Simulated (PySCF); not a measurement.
These are PBE-D3(BJ)/def2-TZVP // PBE0-D3(BJ)/def2-SVP (PySCF) values and carry that method's errors. All species are isolated molecules in the gas phase. One relaxed conformer stands for a flexible species; it need not be the lowest. 

Reference species: [Ga(CH3)3(NCH)] (neutral, multiplicity 1).

| Property | Result |
|---|---|
| LUMO | -2.00 eV |
| HOMO–LUMO gap | 3.57 eV |
| HOMO | -5.57 eV |

After one change: the LUMO rises by 1.31 eV; the HOMO–LUMO gap rises by 1.39 eV; the HOMO drops by 0.08 eV.

Question: What was changed between the two runs? The new species is one of these.
A. [Ga(CH3)3(O(CH3)2)]
B. [Ga(CH3)3(S(CH3)2)]
C. [Ga(CH3)3(N(CH3)3)]
D. [Ga(CH3)3(H2O)]

Answer: B, [Ga(CH3)3(S(CH3)2)]
